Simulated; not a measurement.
V2+, 21 electrons, occupied as [Ar] 3d2.5 4p0.5 (fractional occupations, a model configuration).

All-electron calculation, scalar-relativistic Kohn-Sham, SCAN, spin-polarised, spherical densities, finite nucleus; open shells are filled with parallel spins first; meta-GGA in the generalised Kohn-Sham scheme; Fermi nuclear charge, rms radius 3.6002 fm. Program: a radial shooting solver on a logarithmic mesh with Libxc functionals.

Energy parts (hartree):
part                       energy
total                  -948.40422
kinetic                 957.26969
electron-nucleus      -2241.69790
Hartree                 381.02003
exchange-correlation    -44.99604

Orbitals (lengths in bohr, moments of r in powers of bohr; <r^-3> diverges for s and p1/2; r(max) is where P^2 peaks; r(90%) holds 90 % of the orbital's charge):
orbital  occ.  eigenvalue (hartree)  <r^-3>      <r>  r(90%)   r(max)
1s up       1             -198.6853       -  0.06646   0.119  0.04350
1s down     1             -198.6852       -  0.06646   0.119  0.04350
2s up       1             -23.22233       -   0.3076   0.477   0.2552
2s down     1             -23.17470       -   0.3071   0.476   0.2551
2p up       3             -19.46433   310.9   0.2740   0.450   0.2083
2p down     3             -19.42824   311.8   0.2735   0.449   0.2081
3s up       1              -3.47276       -   0.9426    1.41   0.8186
3s down     1              -3.34354       -   0.9459    1.41   0.8186
3p up       3              -2.45951   37.03    1.004    1.54   0.8436
3p down     3              -2.33243   36.59    1.008    1.55   0.8446
3d up     2.5              -0.93502   2.947    1.251    2.11   0.8737
4p up     0.5              -0.52706   3.629    3.219    4.71    2.843

The highest occupied level is 4p up at -14.342 eV. The electron density at the nucleus is 9930 e/bohr^3 (large components only). The spin density at the nucleus is -0.592 e/bohr^3 (1s -0.012, 2s -1.205, 3s 0.624). The density falls to 0.001 e/bohr^3 at r = 3.69 bohr. Summed over all electrons, <r^2> = 20.77 bohr^2, which gives a Langevin (diamagnetic) susceptibility term of -16.4 x 10^-6 cm^3/mol.

Empty levels of this run are not shown, since the potential may be unsettled where no density lies.

The run behind this took 0.13 s of wall time on one thread (processor not recorded).
